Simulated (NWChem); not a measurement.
# bifluoride (HF2 anion); SMILES of its parts F.[F-]

```xyz
3

F      0.0000     0.0000    -1.1503
H      0.0000     0.0000     0.0000
F      0.0000     0.0000     1.1503
```
Atoms are numbered in this order, from 1.

All runs: NWChem. Sets without diffuse functions describe the anion's extra electron poorly. Geometry: optimised at B3LYP/def2-SVPD. The highest occupied level is positive in some or all of these runs, so the extra electron may be held by the finite basis. Solvent water, SMD (1 M gas to 1 M solution), gas-phase geometry. Reactions with the solvent are ignored.

For level PBE0/STO-3G:

```yaml
solvation free energy (kcal/mol): -72.8
```

Task: How do the values read with level PBE0/def2-TZVP instead?

Result: solvation free energy (kcal/mol): -70.9
